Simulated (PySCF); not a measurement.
The same groups moved round the core (azulene hydroxy+boryl). All species are isolated molecules in the gas phase. One relaxed conformer stands for each flexible species; it need not be the lowest. Strings in code marks are SMILES. All members: neutral, multiplicity 1. Level: ωB97X-D3(BJ)/def2-TZVP // PBE0-D3(BJ)/def2-SVP (PySCF), beside PBE-D3(BJ)/def2-TZVP // PBE0-D3(BJ)/def2-SVP (PySCF) at the same geometries.  Orbital energies are measured against the vacuum level.

```tsv
species	LUMO, PBE (eV)	LUMO, ωB97X-D3(BJ) (eV)
`Bc1ccc2cccc-2cc1O` (H–B–C–C torsion 0°, C–C–O–H torsion -180°)	-3.61	-1.15
`Bc1ccc(O)cc2cccc1-2` (H–B–C–C torsion 0°, C–C–O–H torsion -180°)	-3.54	-1.02
`Bc1cc(O)ccc2cccc1-2` (H–B–C–C torsion 179°, C–C–O–H torsion 0°)	-3.51	-0.95
`Bc1cc2ccc(O)ccc-2c1` (H–B–C–C torsion 0°, C–C–O–H torsion 180°)	-3.25	-0.70
`Bc1cc2cccc-2ccc1O` (H–B–C–C torsion -180°, C–C–O–H torsion 0°)	-3.21	withheld
`Bc1ccc2cc(O)cccc1-2` (H–B–C–C torsion 0°, C–C–O–H torsion 0°)	-3.20	-0.61
`Bc1ccc2cccc(O)cc1-2` (H–B–C–C torsion 0°, C–C–O–H torsion 180°)	-3.19	-0.62
```

Question: Fit y = a + b·x, y being the LUMO at the first level, to the 6 complete rows by least squares, with x = the PBE value in eV. Give a, b and the rms residual, and predict the withheld value.

Answer: Means of the 6 rows: x̄ = -3.3833, ȳ = -0.84167 eV. Σ(x − x̄)² = 0.18073 and Σ(x − x̄)(y − ȳ) = 0.21577, so b = 1.194 and a = ȳ − b·x̄ = 3.198 eV. The rms residual is 0.025 eV. At x = -3.21 the line gives -0.63 eV. The run for `Bc1cc2cccc-2ccc1O` (H–B–C–C torsion -180°, C–C–O–H torsion 0°) gave -0.72 eV, so the line is off by 0.09 eV, more than twice the rms residual.

Codes: PySCF.
